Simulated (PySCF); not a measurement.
# Telling isomers of C7H14SSi apart by NMR

[PySCF 2.14.0 with density-fitted response routines: geometry: PBE0-D3(BJ)/def2-SVP; shieldings: GIAO PBE0/pcSseg-1; non-relativistic Hamiltonian; one conformer; averaged over atoms made equivalent by symmetry, fast rotation or ring inversion; in vacuum]

Chemical shifts δ = σref − σ; TMS for ¹H (31.27 ppm), ¹³C (184.41 ppm), all at this level. Where no couplings were computed, multiplicities follow the n + 1 count of equivalent neighbours, and m marks all less simple cases (inequivalent or close neighbours, rings, F or P nearby). Shifts are as computed. Against solution values, carbons near 30 ppm lie about +2 ppm off and those near 130 ppm about +5 ppm. Of 1313 compounds with measured shifts, 239 miss one by over three times the rms of a fit or turn the order of signals round; such compounds aren't used in these exercises.

(1) Tabulate the signals of `[SiH3]S[C@@H]1CC[C@H]2C[C@@H]1C2`, `C#C[SiH2]SCC(C)(C)C`, `[SiH3]S[C@@H]1C[C@H]2CCC[C@H]21` and their relative energies.

(2) What is the quickest way to tell C#C[SiH2]SCC(C)(C)C from [SiH3]S[C@@H]1C[C@H]2CCC[C@H]21?

(3) What is the quickest way to tell [SiH3]S[C@@H]1CC[C@H]2C[C@@H]1C2 from C#C[SiH2]SCC(C)(C)C?

(4) What is the quickest way to tell [SiH3]S[C@@H]1CC[C@H]2C[C@@H]1C2 from [SiH3]S[C@@H]1C[C@H]2CCC[C@H]21?

Results:

(1) 
```json
{"SMILES": "[SiH3]S[C@@H]1CC[C@H]2C[C@@H]1C2", "carbon types": "3×CH 4×CH2", "δC": "50.4, 43.9, 41.3, 35.0, 31.7, 31.2, 26.4", "δH": "4.59 (s, 3H), 2.85 (m, 1H), 2.25 (m, 1H), 2.15 (m, 1H), 2.13 (m, 1H), 1.90 (m, 1H), 1.83 (m, 1H), 1.81 (m, 1H), 1.80 (m, 1H), 1.79 (m, 1H), 1.53 (m, 1H), 0.94 (m, 1H)", "E rel. (kcal/mol)": "3.5"}
{"SMILES": "C#C[SiH2]SCC(C)(C)C", "carbon types": "2×C 1×CH 1×CH2 3×CH3", "δC": "105.1, 84.8, 47.9, 32.4, 30.4", "δH": "4.88 (d, 2H), 2.43 (t, 1H), 2.34 (s, 2H), 1.07 (s, 9H)", "E rel. (kcal/mol)": "21.8"}
{"SMILES": "[SiH3]S[C@@H]1C[C@H]2CCC[C@H]21", "carbon types": "3×CH 4×CH2", "δC": "51.5, 43.3, 35.9, 35.4, 34.7, 34.6, 27.0", "δH": "4.48 (s, 3H), 2.61 (m, 1H), 2.42 (m, 1H), 2.42 (m, 1H), 2.16 (m, 1H), 1.87 (m, 1H), 1.68 (m, 1H), 1.61 (m, 1H), 1.42 (m, 1H), 1.41 (m, 1H), 1.39 (m, 1H), 1.39 (m, 1H)", "E rel. (kcal/mol)": "0.0"}
```

Energies are electronic energies at PBE0/pcSseg-1 on these geometries, without zero-point or thermal terms, each for the one conformer computed, which needn't be the lowest.

(2) Count the carbon signals: 5 against 7. The first has an alkyne carbon (C) at 84.8 ppm, the second an sp3 CH bonded to S at 43.3 ppm. Their most deshielded carbons lie at 105.1 and 51.5 ppm. In the proton spectra the most deshielded non-exchanging signals are 4.88 (d, 2H) and 4.48 (s, 3H).

(3) Count the carbon signals: 7 against 5. The first has an sp3 CH in a ring at 43.9 ppm, the second an alkyne carbon (C) at 84.8 ppm. Their most deshielded carbons lie at 50.4 and 105.1 ppm.

(4) Both give the same number of carbon signals, with the same numbers of each carbon type, so the positions decide. The first has an sp3 CH2 in a ring at 41.3 ppm, the second an sp3 CH2 in a ring at 35.9 ppm. Their most deshielded carbons lie at 50.4 and 51.5 ppm.

Run times: 3 timed runs behind this (PBE0/pcSseg-1 NMR shielding; inputs of 23 atoms) took 44 to 56 s of wall time each, on one thread of Arm Neoverse V2. The hosts were shared with other jobs.
